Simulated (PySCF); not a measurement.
Q: Give a PBE0-D3(BJ)/def2-SVP geometry of `F[PH+](F)F`. (Charge +1.)

A: 
```
atom  x, y, z in Å
F1    -0.5643    1.2865    0.5180
P2     0.0236   -0.0254    0.0248
F3    -1.0798   -0.8068   -0.6690
F4     1.0942    0.2908   -1.0065
H5     0.5601   -0.7568    1.0879
```

Any rigid rotation of these coordinates is as good. Atoms count from 1 in this order. All 3 F–P bonds measure 1.520 Å. P2 (phosphorus bonded to 3 F and H) is tetrahedral (angles from 108.0° to 110.9°).

Bonds between heavy atoms (Å): F1–P2 1.520, P2–F3 1.520, P2–F4 1.520.

Computed with PBE0-D3(BJ)/def2-SVP geometry optimisation, gas phase (PySCF).

Point group: C3v (every atom within 0.08 Å of its image). Stationary, but not proved a minimum.

***

**Question.** Give a PBE0-D3(BJ)/def2-SVP geometry of `OC[C@@H](F)Br`.

**Answer.** 
Z-matrix in Å and degrees, rows numbered from 1:
```
O 
C   1  1.3866
C   2  1.5122  1  113.01
F   3  1.3615  2  108.40  1   -58.84
Br  3  1.9430  2  112.13  1    61.01
H   1  0.9648  2  107.64  3    51.22
H   2  1.1001  1  108.47  3   121.34
H   2  1.1115  1  112.60  3  -119.89
H   3  1.0999  2  112.50  1  -179.61
```

O1 (alcohol oxygen) is bent (angle 107.6°). H6 on O1 lies 2.38 Å from F4, 4 bonds away (angle at H 105°; Bondi radii sum to 2.67 Å).

Method: PBE0-D3(BJ)/def2-SVP geometry optimisation, gas phase in PySCF.

Point group: C1 (no symmetry element, even within 0.4 Å). Stationary, but not proved a minimum. One conformer, not necessarily the lowest (H–O1–C2–C3 51°, O1–C2–C3–F4 -59°).

Of two timed runs behind this (PBE0-D3(BJ)/def2-SVP geometry optimisation; inputs of 5 to 9 atoms), the shorter took 7 s of wall time and the longer 38 s, on one thread of Arm Neoverse N1 or Intel Xeon Platinum 8488C. The hosts were shared with other jobs, which can slow a run.
